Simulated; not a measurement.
Program: an electronic-structure code.

input.yaml

```yaml
crystal:
  periodic: [false, false, false]
  atoms:
    - { symbol: "N", position_ang: [-1.353429, 0.438946, 0.039163] }
    - { symbol: C, position_ang: [-0.009943, 0.793926, -0.404999] }
    - { symbol: Ge, position_ang: [1.324083, -0.561433, 0.244373] }
    - { symbol: Se, position_ang: [0.047716, -2.543239, 0.197716] }
    - { symbol: H, position_ang: [-2.082215, 0.900617, -0.517619] }
    - { symbol: H, position_ang: [-1.510295, 0.693329, 1.021835] }
    - { symbol: H, position_ang: [0.027844, 0.740677, -1.511908] }
    - { symbol: H, position_ang: [0.33439, 1.813522, -0.111859] }
    - { symbol: H, position_ang: [1.81889, -0.194391, 1.677505] }
    - { symbol: H, position_ang: [2.557786, -0.607969, -0.700302] }
    - { symbol: H, position_ang: [-1.089526, -1.530886, 0.086594] }
magnetization:
  spin_polarized: true
  initial_magnetization: 1
basis:
  gaussian: { orbitals: def2-SVP }
hamiltonian:
  xc: pbe
  dispersion: d4
neb:
  order_check: false
  images: 7
  f_tol: 0.03
  max_iterations: 8
  initial_path: idpp
  final_atoms:
    - { symbol: "N", position_ang: [-1.36544511, 1.02609138, -0.08085336] }
    - { symbol: C, position_ang: [0.01911805, 1.07222638, -0.51999742] }
    - { symbol: Ge, position_ang: [1.13065109, -0.47185157, 0.11250601] }
    - { symbol: Se, position_ang: [-0.13882699, -2.45424733, -0.35602432] }
    - { symbol: H, position_ang: [-1.77895631, 0.11708451, -0.33789423] }
    - { symbol: H, position_ang: [-1.42388965, 1.0839374, 0.94423227] }
    - { symbol: H, position_ang: [0.06464721, 1.08042452, -1.62941051] }
    - { symbol: H, position_ang: [0.5003079, 2.01323191, -0.17831225] }
    - { symbol: H, position_ang: [1.3098024, -0.42424191, 1.65861194] }
    - { symbol: H, position_ang: [2.51388525, -0.65718219, -0.5816936] }
    - { symbol: H, position_ang: [-0.76599284, -2.44237409, 0.98933449] }
```

Command:

```bash
$ dft run input.yaml --threads 2 --pin off --max-ram 3072MiB --backend cpu --events-out ev --progress --plain --runs-dir out
```

Question: What happens when this is run?

Answer: The input was rejected before any iteration.

```
Error: a molecule whose nuclei and cores have a total charge of 86 cannot have a net charge of 0 together with 1 unpaired electrons
```

Cost: the PBE-D4/def2-SVP path search behind this (11 atoms in its input) lasted 0.03 s of wall time on 2 threads of Intel Xeon Platinum 8375C (Ice Lake), with a peak memory of 0.053 GiB. The host was shared, so the time is rough. The program was a development build.
